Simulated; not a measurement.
Reactions of `C[Si](C)(C)C[Si](C)(F)F`.

Gas-phase electronic energies from the program, PBE0-D4/def2-TZVP geometries. CCSD(T)/CBS is the MP2 limit (def2-TZVPP, def2-QZVPP) plus CCSD(T) − MP2 in def2-TZVPP, frozen cores. This one scheme is used for every species. DFT in def2-TZVPP. def2 core potentials past Kr. For Ga, I outer-core shells are correlated without core-valence functions, which leaves a few kJ/mol of doubt a bond. Scalar relativity is left out up to krypton. One conformer a species, not always the lowest.

```
                                                                                   reaction  LDA (SPW92) (kJ/mol)  HF/CBS(def2) (kJ/mol)  r2SCAN-D4 (kJ/mol)
                      `C[Si](C)(C)C[Si](C)(F)F` + `OBF` → `C[Si](C)(C)OBF` + `C[Si](C)(F)F`                   -89                   -126                 -99
                          `C[Si](C)(C)C[Si](C)(F)F` + H₂O → `C[Si](O)(F)F` + `C[Si](C)(C)C`                   -96                   -131                -103
                          `C[Si](C)(C)C[Si](C)(F)F` + H–F → `C[Si](C)(C)F` + `C[Si](C)(F)F`                  -136                   -181                -148
                  `C[Si](C)(C)C[Si](C)(F)F` + `N=C=O` → `C[Si](F)(F)N=C=O` + `C[Si](C)(C)C`                   -77                   -118                 -86
                          `C[Si](C)(C)C[Si](C)(F)F` + H₂O → `C[Si](C)(C)O` + `C[Si](C)(F)F`                   -87                   -120                 -94
`C[Si](C)(C)C[Si](C)(F)F` + `[F][GaH][Cl]` → `C[Si](C)(C)[CH2][Ga]([F])[Cl]` + `C[SiH](F)F`                    11                      8                   9
                             `C[Si](C)(C)C[Si](C)(F)F` + H₂ → `C[Si](C)(F)F` + `C[SiH](C)C`                    -6                    -45                  -6
                          `C[Si](C)(C)C[Si](C)(F)F` + NH₃ → `C[Si](C)(C)N` + `C[Si](C)(F)F`                   -40                    -63                 -41
                           `C[Si](C)(C)C[Si](C)(F)F` + HI → `C[Si](F)(F)I` + `C[Si](C)(C)C`                   -57                    -72                 -64
                           `C[Si](C)(C)C[Si](C)(F)F` + H₂O → `C[Si](F)(F)CO` + `C[SiH](C)C`                   124                    106                 130
```

(1) Give the CCSD(T)/CBS values in the same order. (An estimate is asked.)

Largest T1 diagnostic: 0.018, for `N=C=O`.

Results:

(1) Computed: -98, -98, -139, -87, -88, -2, -7, -40, -64, 138 kJ/mol.

Wall times of runs on species here (2 to 23 atoms): PBE0-D4/def2-TZVPP single point (22 runs), 0.05 to 9 s each on 2 to 8 threads, plus one NVIDIA H100 GPU for 4 of the runs; r2SCAN-D4/def2-TZVPP single point (22 runs), 0.2 to 13 s each on 2 to 8 threads, plus one NVIDIA H100 GPU for 4 of the runs; PBE0-D4/def2-TZVP relaxation (22 runs), 0.15 to 94 s each on 2 to 8 threads, plus one NVIDIA H100 GPU for 5 of the runs; PBE0-D4/def2-TZVP vibrational analysis (18 runs), 0.15 s to 4.1 min each on 2 to 8 threads, plus one NVIDIA H100 GPU for one of the runs. They ran on various AMD EPYC and Arm Neoverse processors (where recorded). Some hosts and some GPUs were shared, so the times are rough. The program was a development build.
